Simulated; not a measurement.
A set of 12 reactions (ligand exchange), with CCSD(T)/CBS values in kJ/mol:

```csv
reaction,ΔE
`[OH][SnH]([OH])[Br]` + HBr → `[OH][SnH]([Br])[Br]` + H₂O,-80.4
`C=C[SiH](O)[GeH2][OH]` + `O[SiH2]S` → `C=C[SiH](O)S[SiH2]O` + `[OH][GeH3]`,-69.0
`[SiH3][In]([Cl])[Cl]` + CH₃SH → `C[S][In]([Cl])[Cl]` + SiH₄,-39.7
`F[Si](F)(F)[SnH3]` + `C[SiH2]N` → `C[SiH2][NH][SnH3]` + `F[SiH](F)F`,1.2
`O=CBCl` + `O[SiH3]` → `O=CBO[SiH3]` + HCl,-56.4
`[CH3][Ga]([F])[SeH]` + H–F → `[F][Ga]([F])[SeH]` + CH₄,-72.5
`B[C](=C)[AlH][CH3]` + `C=N` → `BN=C` + `C=[CH][AlH][CH3]`,-96.3
`C[B-]1(F)OC(C(F)(F)F)=CC(C(F)(F)F)=[O+]1` + HCl → `F[B-]1(Cl)OC(C(F)(F)F)=CC(C(F)(F)F)=[O+]1` + CH₄,-77.1
`[BH2][GeH2][O]C` + HCl → `C[O][GeH2][Cl]` + BH₃,-78.6
`O=C[SiH2]O[SiH3]` + H–F → `F[SiH2]O[SiH3]` + `C=O`,-163.7
`[SiH3][SiH2]S` + `[OH][Hf]([Cl])([Cl])[Cl]` → `[SiH3][O][Hf]([Cl])([Cl])[Cl]` + `[SiH3]S`,-109.5
`C[S][Sn][O][SiH3]` + H–F → `[F][Sn][O][SiH3]` + CH₃SH,-11.7
```

Calculated with an electronic-structure code (gas phase, PBE0-D4/def2-TZVP geometries, no zero-point term in ΔE). CCSD(T)/CBS is the MP2 limit (def2-TZVPP, def2-QZVPP) plus CCSD(T) − MP2 in def2-TZVPP, frozen cores. This one scheme is used for every species. Functionals use def2-TZVPP. B3LYP here is the variant with VWN-RPA as its local correlation; programs differ in this. def2 core potentials past Kr. For Br, Ga, Ge, Hf, In, Se, Sn outer-core shells are correlated without core-valence functions, which leaves a few kJ/mol of doubt a bond. Scalar relativity is left out up to krypton. One conformer a species, not always the lowest.

Give the mean, mean absolute and largest difference (level minus CCSD(T)/CBS, kJ/mol) for: PBE-D4, r2SCAN-D4, PBE0-D4, ωB97X-V, ωB97M-V, B2PLYP, r2SCAN, PBE0, B3LYP, HF/def2-TZVPP, HF/def2-QZVPP, SCS-MP2/def2-QZVPP, HF/CBS(def2), CCSD/CBS(def2). (Estimate.)

The calculation gave: 
| level | mean | mean absolute | largest |
| --- | --- | --- | --- |
| PBE-D4 | 6.2 | 11.1 | 26.0 |
| r2SCAN-D4 | -1.3 | 6.8 | -18.4 |
| PBE0-D4 | 4.0 | 7.5 | 18.9 |
| ωB97X-V | -1.5 | 5.7 | -17.9 |
| ωB97M-V | -1.8 | 4.7 | -11.7 |
| B2PLYP | -3.4 | 7.0 | -16.9 |
| r2SCAN | -1.3 | 7.5 | -19.0 |
| PBE0 | 3.9 | 8.1 | 22.1 |
| B3LYP | -1.9 | 9.8 | -18.4 |
| HF/def2-TZVPP | -11.6 | 13.8 | -31.1 |
| HF/def2-QZVPP | -12.9 | 14.9 | -33.5 |
| SCS-MP2/def2-QZVPP | -5.3 | 6.7 | -14.3 |
| HF/CBS(def2) | -13.1 | 15.1 | -33.8 |
| CCSD/CBS(def2) | -0.8 | 2.0 | -5.7 |

The largest T1 diagnostic in the set is 0.016, for `BN=C` (customary mark 0.02).

CCSD(T)/CBS is a level of theory with its own doubt, and the functionals carry their triple-zeta basis error, so these figures describe this set and don't rank the functionals.

Wall-clock times of runs on species here (2 to 20 atoms): PBE-D4/def2-TZVPP single point (42 runs), 0.2 to 12 s each on 2 to 11 threads, plus one NVIDIA H100 GPU for 6 of the runs; wB97X-V/def2-TZVPP single point (42 runs), 0.4 to 22 s each on 2 to 11 threads, plus one NVIDIA H100 GPU for 6 of the runs; CCSD(T)/def2-TZVPP single point (42 runs), 0.25 s to 5.8 min each on 2 to 11 threads, plus one NVIDIA H100 GPU for 10 of the runs; PBE0-D4/def2-TZVP vibrational analysis (32 runs), 0.8 s to 2.9 min each on 2 to 4 threads, plus one NVIDIA H100 GPU for 3 of the runs. They ran on various AMD EPYC, Arm Neoverse and Intel Xeon processors (where recorded). Some hosts and some GPUs were shared, and the program was a development build.
